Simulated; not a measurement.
The actinium ion Ac49+, configuration [Kr] 4d4.

Method: non-relativistic Kohn-Sham, TPSS, spin-polarised, spherical densities, point nucleus; open shells are filled with parallel spins first (spin-orbit coupling, left out, can overturn this in heavy ions); meta-GGA in the generalised Kohn-Sham scheme; relativity is left out, which matters for an element this heavy; computed with a radial shooting solver on a logarithmic mesh with Libxc functionals.

Energy parts (hartree):
part                       energy
total                 -22030.2683
kinetic                22027.9631
electron-nucleus      -48322.4433
Hartree                 4576.8276
exchange-correlation    -312.6157

Orbitals (lengths in bohr, moments of r in powers of bohr; <r^-3> diverges for s and p1/2; r(90%) holds 90 % of the orbital's charge):
orbital,occ.,eigenvalue (hartree),<r^-3>,<r>,<r^2>,r(90%)
1s up,1,-3536.841,-,0.01699,0.0003857,0.0302
1s down,1,-3536.841,-,0.01699,0.0003857,0.0302
2s up,1,-682.8523,-,0.07116,0.005931,0.109
2s down,1,-682.6190,-,0.07116,0.005930,0.109
2p up,3,-662.7585,25360,0.06005,0.004361,0.0968
2p down,3,-662.5850,25370,0.06004,0.004360,0.0968
3s up,1,-233.7336,-,0.1752,0.03492,0.254
3s down,1,-233.6491,-,0.1751,0.03486,0.254
3p up,3,-224.3325,5882,0.1662,0.03185,0.246
3p down,3,-224.2341,5884,0.1661,0.03180,0.246
3d up,5,-207.1368,1062,0.1441,0.02407,0.221
3d down,5,-206.9501,1062,0.1441,0.02406,0.221
4s up,1,-111.0032,-,0.3440,0.1327,0.484
4s down,1,-110.4760,-,0.3445,0.1331,0.485
4p up,3,-106.7005,1927,0.3395,0.1302,0.482
4p down,3,-106.1634,1916,0.3401,0.1306,0.483
4d up,4,-99.06637,336.1,0.3264,0.1216,0.473
4d down,0,-98.51253,335.5,0.3269,0.1220,0.474
5s up,0,-64.45339,-,0.5801,0.3753,0.801
5s down,0,-64.24992,-,0.5814,0.3768,0.802
5p up,0,-62.33611,835.9,0.5809,0.3778,0.806
5p down,0,-62.13321,831.7,0.5822,0.3795,0.808

The highest occupied level is 4d up at -2695.7 eV. The electron density at the nucleus is 5.088e+05 e/bohr^3. Spin moment in Bohr magnetons: 4. The density falls to 0.001 e/bohr^3 at r = 0.90 bohr. For comparison, the ionisation energy in NIST's Atomic Spectra Database is 2762 eV (theoretical). In exact Kohn-Sham theory the highest level is minus the ionisation energy, but local and semilocal functionals leave it too shallow, through self-interaction and a potential that decays too fast; potentials with the right tail come closer. Summed over all electrons, <r^2> = 2.075 bohr^2, which gives a Langevin (diamagnetic) susceptibility term of -1.64 x 10^-6 cm^3/mol.

The calculation behind this took 0.15 s of wall time on one thread (processor not recorded).
